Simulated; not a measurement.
`[SiH3][CH]1[AlH][SiH2]1` + `OCCO` → `OCCO[SiH3]` + `[CH2]1[AlH][SiH2]1`  (ligand exchange at the Si–C bond)

Gas-phase electronic energies from the program, PBE0-D4/def2-TZVP geometries. CBS: MP2 limit from def2 TZ/QZ plus the TZ coupled-cluster correction, frozen cores. This one scheme is used for every species. Functionals use def2-TZVPP. One conformer a species, not always the lowest. Close contacts that the SMILES don't draw, and that count in the energies: H···Al 1.90 Å in `[SiH3][CH]1[AlH][SiH2]1`.

(1) Is it downhill or uphill in electronic energy at CCSD(T)/CBS, and by how much? (Estimate.)

(2) What do these levels give: PBE-D4, MP2/def2-TZVPP, SCS-MP2/def2-TZVPP, HF/def2-QZVPP, MP2/def2-QZVPP, HF/CBS(def2)? (Estimate.)

Largest T1 diagnostic among the species: 0.014.

Results:

(1) The program gave: Downhill: ΔE = -33.0 kJ/mol.

(2) The program gave: PBE-D4 -15.5, MP2/def2-TZVPP -32.3, SCS-MP2/def2-TZVPP -43.1, HF/def2-QZVPP -78.8, MP2/def2-QZVPP -31.3, HF/CBS(def2) -78.9 kJ/mol.

In def2-TZVPP, CCSD(T) changes the Hartree–Fock value by +42.5 kJ/mol (the triples alone add +7.1 kJ/mol) and MP2 changes it by +45.5 kJ/mol. The D4 term adds +6.8 kJ/mol with B3LYP and +3.3 kJ/mol with PBE0; it sums over pairs of atoms, weighted by their polarisabilities, and B3LYP, whose exchange is more repulsive, gets the larger term.

B3LYP here is the variant with VWN-RPA as its local correlation; programs differ in this.

Wall-clock times of runs on species here (8 to 13 atoms): PBE-D4/def2-TZVPP single point (4 runs), 2.5 to 5.5 s each on 2 to 4 threads; PBE0-D4/def2-TZVP vibrational analysis (2 runs), 74 s to 4.3 min each on 2 threads. They ran on AMD EPYC 7R13 or Arm Neoverse V1. The hosts were shared, so the times are rough. The program was a development build.
